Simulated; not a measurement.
Reactions of `BCC=O`.

Isolated molecules relaxed with PBE0-D4/def2-TZVP; ΔE leaves out vibrations. CBS: MP2 limit from def2 TZ/QZ plus the TZ coupled-cluster correction, frozen cores. This one scheme is used for every species. DFT in def2-TZVPP. Triplets are unrestricted, without spin–orbit coupling. def2 core potentials past Kr. For Ge, Sn outer-core shells are correlated without core-valence functions, which leaves a few kJ/mol of doubt a bond. Scalar relativity is left out up to krypton. Each species was taken in one conformer, which may not be the lowest.

| reaction | PBE0-D4 (kJ/mol) |
| --- | --- |
| `BCC=O` → `OB1CC1` | -123 |
| `BCC=O` + `NCS` → `NC(S)CC=O` + BH₃ | 50 |
| `BCC=O` + `C#C[SiH2]O` → `BO[SiH2]C#C` + `CC=O` | -125 |
| `BCC=O` → `BC=O` + `[CH2]` (triplet) | 484 |
| `BCC=O` → `B1CCO1` | -127 |
| `BCC=O` + H₂O → `O=CCO` + BH₃ | 96 |
| `BCC=O` + `[SnH4]` → `B[CH2][SnH3]` + `C=O` | -10 |
| `BCC=O` + `FC[SiH3]` → `BC(F)[SiH3]` + `CC=O` | -15 |
| `BCC=O` + `N=CB[SiH3]` → `BBC=N` + `O=CC[SiH3]` | -3 |
| `BCC=O` + `[CH3][GeH]([OH])[F]` → `[BH2][GeH]([CH3])[F]` + `O=CCO` | 145 |

**Question.** Give the CCSD(T)/CBS values in the same order. (Estimate.)

**Answer.** The calculation gave: -113, 42, -130, 484, -123, 99, -25, -11, -2, 153 kJ/mol.

Largest T1 diagnostic: 0.021, for `BC=O`.

Wall times of runs on species here (3 to 13 atoms): PBE0-D4/def2-TZVPP single point (23 runs), 0.2 to 5.5 s each on 2 to 4 threads, plus one NVIDIA H100 GPU for one of the runs; PBE0-D4/def2-TZVP vibrational analysis (21 runs), 0.8 s to 4 min each on 2 to 4 threads. They ran on various AMD EPYC, Arm Neoverse and Intel Xeon processors (where recorded). Some hosts and some GPUs were shared with other jobs. The program was a development build.
